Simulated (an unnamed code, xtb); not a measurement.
**Redistribution: CH2ClF + CH2I2 → CH2ClI + CH2FI**

Species: CH2ClF (chlorofluoromethane) `FCCl`, singlet; CH2I2 (diiodomethane) `ICI`, singlet; CH2ClI (chloroiodomethane) `ClCI`, singlet; CH2FI (fluoroiodomethane) `FCI`, singlet. The partners trade F for I; both sit on C, so the bond types are kept.

Shapes, held fixed at every level: PBE0-D4/def2-TZVP. Programs: unnamed code, xtb 6.7.1. The zero-point and thermal change to 298 K, harmonic and unscaled (PBE0-D4/def2-TZVP), is -0.2 kJ/mol.

| level | kind | ΔH(298 K) (kJ/mol) | less CCSD(T)/def2-TZVPP | core time (sum over the molecules) |
| --- | --- | --- | --- | --- |
| GFN2-xTB | semi-empirical | -5.2 | -19.7 | – |
| PBE-D4/def2-TZVPP | GGA | +8.6 | -5.9 | 14 s |
| B3LYP-D4/def2-TZVPP | global hybrid | +10.0 | -4.5 | 4.9 min |
| PBE0-D4/def2-TZVPP | global hybrid | +11.1 | -3.4 | 13 s |
| wB97M-V/def2-TZVPP | range-separated hybrid | +12.5 | -2.0 | 50 s |
| MP2/def2-SVP | perturbation theory | +19.3 | +4.8 | – |
| CCSD(T)/def2-SVP | coupled cluster or CI | +16.5 | +2.0 | 13 s |
| CCSD(T)/def2-TZVPP | coupled cluster or CI | +14.5 | 0.0 | 1.9 min |

The highest level, CCSD(T)/def2-TZVPP, gives ΔH(298 K) = +14.5 kJ/mol; the levels span -5.2 to +19.3. They disagree on the sign: 7 of 8 are positive. The column of differences is taken from that level and isn't an error. No measured value is set beside it here. For atoms past krypton def2 sets carry core potentials with scalar relativity. Outer-core shells of I are correlated in most correlated rows, in sets that cover them unevenly. Core time is wall time times threads, on shared x86 and Arm servers, and rough.

Timing: 44 timed runs behind this, on 1 to 4 threads of various AMD EPYC, Arm Neoverse and Intel Xeon processors (where recorded). Of these: PBE0-D4/def2-TZVP vibrational analysis in the unnamed code (4 runs, 5 atoms), 9.5 to 44 s each on 2 to 4 threads. The times give a sense of scale, and aren't a controlled comparison. Some hosts were shared with other jobs. The unnamed code was a development build.
